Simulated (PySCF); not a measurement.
Point-charge models of `CC(=O)OCC(F)(F)F` (2,2,2-trifluoroethyl acetate) against its computed dipole.

Coordinates (PBE0-D3(BJ)/def2-SVP, Å) and charges (e) from the PBE0/pcSseg-1 density (PySCF):

```json
{"atom": "C1", "x": "2.398", "y": "0.187", "z": "0.127", "Mulliken": "-0.2535", "IAO": "-0.4681", "Hirshfeld": "-0.1154", "ESP-fitted": "-0.6886"}
{"atom": "C2", "x": "1.109", "y": "-0.438", "z": "-0.300", "Mulliken": "+0.3857", "IAO": "+0.5318", "Hirshfeld": "+0.2205", "ESP-fitted": "+0.8552"}
{"atom": "O3", "x": "0.921", "y": "-1.056", "z": "-1.309", "Mulliken": "-0.3946", "IAO": "-0.4450", "Hirshfeld": "-0.2470", "ESP-fitted": "-0.5374"}
{"atom": "O4", "x": "0.139", "y": "-0.202", "z": "0.620", "Mulliken": "-0.4752", "IAO": "-0.3502", "Hirshfeld": "-0.1062", "ESP-fitted": "-0.3739"}
{"atom": "C5", "x": "-1.163", "y": "-0.618", "z": "0.295", "Mulliken": "-0.0100", "IAO": "-0.1153", "Hirshfeld": "-0.0235", "ESP-fitted": "-0.1677"}
{"atom": "C6", "x": "-1.992", "y": "0.583", "z": "-0.101", "Mulliken": "+0.7604", "IAO": "+0.8081", "Hirshfeld": "+0.2520", "ESP-fitted": "+0.5290"}
{"atom": "F7", "x": "-2.109", "y": "1.457", "z": "0.898", "Mulliken": "-0.2622", "IAO": "-0.2773", "Hirshfeld": "-0.0939", "ESP-fitted": "-0.1723"}
{"atom": "F8", "x": "-3.217", "y": "0.188", "z": "-0.450", "Mulliken": "-0.2645", "IAO": "-0.2806", "Hirshfeld": "-0.0875", "ESP-fitted": "-0.1918"}
{"atom": "F9", "x": "-1.448", "y": "1.224", "z": "-1.136", "Mulliken": "-0.2614", "IAO": "-0.2772", "Hirshfeld": "-0.0895", "ESP-fitted": "-0.1642"}
{"atom": "H10", "x": "2.597", "y": "-0.019", "z": "1.187", "Mulliken": "+0.1489", "IAO": "+0.1716", "Hirshfeld": "+0.0584", "ESP-fitted": "+0.1950"}
{"atom": "H11", "x": "2.315", "y": "1.279", "z": "0.015", "Mulliken": "+0.1575", "IAO": "+0.1777", "Hirshfeld": "+0.0645", "ESP-fitted": "+0.2024"}
{"atom": "H12", "x": "3.212", "y": "-0.183", "z": "-0.505", "Mulliken": "+0.1499", "IAO": "+0.1719", "Hirshfeld": "+0.0596", "ESP-fitted": "+0.1938"}
{"atom": "H13", "x": "-1.149", "y": "-1.328", "z": "-0.544", "Mulliken": "+0.1634", "IAO": "+0.1781", "Hirshfeld": "+0.0473", "ESP-fitted": "+0.1540"}
{"atom": "H14", "x": "-1.617", "y": "-1.081", "z": "1.181", "Mulliken": "+0.1556", "IAO": "+0.1744", "Hirshfeld": "+0.0607", "ESP-fitted": "+0.1666"}
```

Compute μ = Σ q r for each scheme (1 e·Å = 4.803 D) and compare with the dipole of the full density.

The full density gives (1.24, -0.47, 1.89) D, 2.31 D in size; dipole vectors point from the negative to the positive end.

| scheme | μx | μy | μz | size (D) | share of the full size (%) | angle to the full dipole (°) |
| --- | --- | --- | --- | --- | --- | --- |
| Mulliken | 2.22 | -1.05 | 1.79 | 3.04 | 132 | 19 |
| IAO | 1.65 | -1.28 | 2.17 | 3.01 | 130 | 14 |
| Hirshfeld | 0.96 | 0.02 | 1.38 | 1.68 | 73 | 13 |
| ESP-fitted | 1.25 | -0.48 | 1.88 | 2.31 | 100 | 0 |

Which set comes closest?

Length of the difference vector: ESP-fitted 0.02 D, Hirshfeld 0.76 D, IAO 0.95 D, Mulliken 1.15 D. Closest: ESP-fitted. 

What is left for the Hirshfeld atoms' own dipoles?

The Hirshfeld atoms' densities add up to the full density, so μ = Σ q r + Σ (atomic dipoles). The atomic dipoles sum to (1.24, -0.47, 1.89) − (0.96, 0.02, 1.38) = (0.28, -0.49, 0.51) D, 0.76 D in size.

With the origin at the mean of the coordinates, (0.000, 0.000, -0.001) Å, which are the largest single terms, by size, of the IAO dipole along the direction of the full one?

C6 -4.94, C1 -3.05, F8 +2.88, F9 +2.60, H10 +1.96 D; all 14 atoms together +2.92 D. The single terms depend on the origin, their sum doesn't.

Give the size of the full dipole in other units.

2.31 D = 0.909 au = 0.481 e·Å = 7.70 × 10⁻³⁰ C·m.

Isolated species at its PBE0-D3(BJ)/def2-SVP geometry (one conformer only).

The values belong to the conformer `[CH3:1][C:2](=[O:3])[O:4][CH2:5][C:6]([F:7])([F:8])[F:9]`: C1–C2–O4–C5 174°, C2–O4–C5–C6 -104°, O4–C5–C6–F7 -62°.

The PBE0/pcSseg-1 NMR shielding run behind this (14 atoms in its input) took 21 s of wall time on one thread (processor not recorded).
